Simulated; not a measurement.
`O=[C](O)[In]([OH])[OH]` → `[OH][InH][OH]` + `O=C=O`  (decarboxylation)

Program: an electronic-structure code. Geometries: PBE0-D4/def2-TZVP. ΔE: electronic, gas phase. CBS: MP2 limit from def2 TZ/QZ plus the TZ coupled-cluster correction, frozen cores. This one scheme is used for every species. Functionals use def2-TZVPP. B3LYP here is the variant with VWN-RPA as its local correlation; programs differ in this. HSE06 is defined as in plane-wave codes. Elements past krypton have def2 core potentials. For In outer-core shells are correlated without core-valence functions, which leaves a few kJ/mol of doubt a bond. One conformer a species, not always the lowest.

`O=[C](O)[In]([OH])[OH]`:

```xyz
9

O    -0.685   -0.667   -2.228
C    -0.838   -0.036   -1.224
O    -1.919    0.722   -0.983
In    0.574    0.024    0.436
O     0.772   -1.321    1.877
O     1.946    1.424    0.646
H    -2.505    0.656   -1.758
H     0.151   -2.051    1.825
H     2.504    1.250    1.409
```

`[OH][InH][OH]`:

```xyz
6

O    -0.544   -0.739   -1.231
In    0.190   -0.217    0.538
O     0.361    1.748    0.521
H    -0.675   -1.682   -1.346
H     0.603   -1.222    1.836
H     0.065    2.112   -0.319
```

`O=C=O`:

```xyz
3

O    -0.132   -1.143    0.116
C     0.000    0.000    0.000
O     0.132    1.143   -0.116
```

| level | ΔE (kJ/mol) | difference from CCSD(T)/CBS |
| --- | --- | --- |
| LDA (SPW92) | 6.6 | 34.3 |
| PBE-D4 | -24.3 | 3.4 |
| revPBE-D4 | -33.2 | -5.5 |
| BLYP-D4 | -37.7 | -10.0 |
| r2SCAN-D4 | -33.0 | -5.3 |
| B97M-V | -48.7 | -21.0 |
| B3LYP-D4 | -34.8 | -7.1 |
| r2SCANh-D4 | -32.0 | -4.3 |
| r2SCAN0-D4 | -30.0 | -2.3 |
| HSE06-D4 | -23.5 | 4.2 |
| BHLYP-D4 | -32.0 | -4.3 |
| CAM-B3LYP-D4 | -30.3 | -2.6 |
| ωB97X-V | -29.6 | -1.9 |
| ωB97M-V | -29.2 | -1.5 |
| B2PLYP | -43.9 | -16.2 |
| PBE-QIDH | -31.4 | -3.7 |
| PBE | -30.4 | -2.7 |
| revPBE | -47.6 | -19.9 |
| BLYP | -50.2 | -22.5 |
| r2SCAN | -34.7 | -7.0 |
| PBE0 | -29.4 | -1.7 |
| B3LYP | -44.7 | -17.0 |
| r2SCANh | -33.9 | -6.2 |
| HSE06 | -28.7 | -1.0 |
| BHLYP | -40.9 | -13.2 |
| CAM-B3LYP | -36.0 | -8.3 |
| LC-ωPBE | -33.4 | -5.7 |
| RPA@PBE/def2-TZVPP | -42.8 | -15.1 |
| HF/def2-SVP | -66.5 | -38.8 |
| CCSD/def2-SVP | -48.8 | -21.1 |
| CCSD(T)/def2-SVP | -51.0 | -23.3 |
| HF/def2-TZVPP | -71.1 | -43.4 |
| MP2/def2-TZVPP | -40.6 | -12.9 |
| SCS-MP2/def2-TZVPP | -48.5 | -20.8 |
| CCSD/def2-TZVPP | -37.1 | -9.4 |
| CCSD(T)/def2-TZVPP | -35.0 | -7.3 |
| MP2/def2-QZVPP | -36.5 | -8.8 |
| SCS-MP2/def2-QZVPP | -44.6 | -16.9 |
| MP2/CBS(def2) | -33.2 | -5.5 |
| CCSD/CBS(def2) | -29.8 | -2.1 |
| CCSD(T)/CBS | -27.7 | 0 |

Q: What do rigid-rotor, harmonic-oscillator terms from PBE0-D4/def2-TZVP frequencies (298.15 K, 1 bar) make of the CCSD(T)/CBS value? (An estimate is asked.)

A: the program gave: ΔZPE = -14.5 kJ/mol, ΔH = -41.8 kJ/mol, ΔS = 122 J/(mol·K), ΔG = -78.1 kJ/mol. Modes under 50 cm⁻¹ make the entropy rough.

Largest T1 diagnostic among the species: 0.018.

In def2-TZVPP, CCSD(T) changes the Hartree–Fock value by +36.1 kJ/mol (the triples alone add +2.1 kJ/mol) and MP2 changes it by +30.5 kJ/mol. From BLYP to BHLYP (50 % exact exchange), in def2-TZVPP and without D4, ΔE moves by +9.2 kJ/mol. The D4 term adds +9.9 kJ/mol with B3LYP and +5.4 kJ/mol with PBE0; it sums over pairs of atoms, weighted by their polarisabilities, and B3LYP, whose exchange is more repulsive, gets the larger term.

CCSD(T)/CBS has its own doubt, a few kJ/mol and more with outer-core shells, so smaller differences from it don't rank the levels.

Wall-clock times of runs on species here (3 to 9 atoms): revPBE-D4/def2-TZVPP single point (3 runs), 0.51 to 3.3 s each; PBE0-D4/def2-TZVPP single point (3 runs), 0.5 to 3.2 s each; CCSD(T)/def2-SVP single point (3 runs), 0.35 to 13 s each; r2SCAN0-D4/def2-TZVPP single point (3 runs), 1 to 6.5 s each; wB97M-V/def2-TZVPP single point (3 runs), 1.9 to 12 s each; PBE0-D4/def2-TZVP vibrational analysis (3 runs), 8.5 s to 2.6 min each. They ran on 2 to 4 threads of AMD EPYC 7R13 or Arm Neoverse V1 (where recorded). Some hosts were shared with other jobs. The program was a development build.
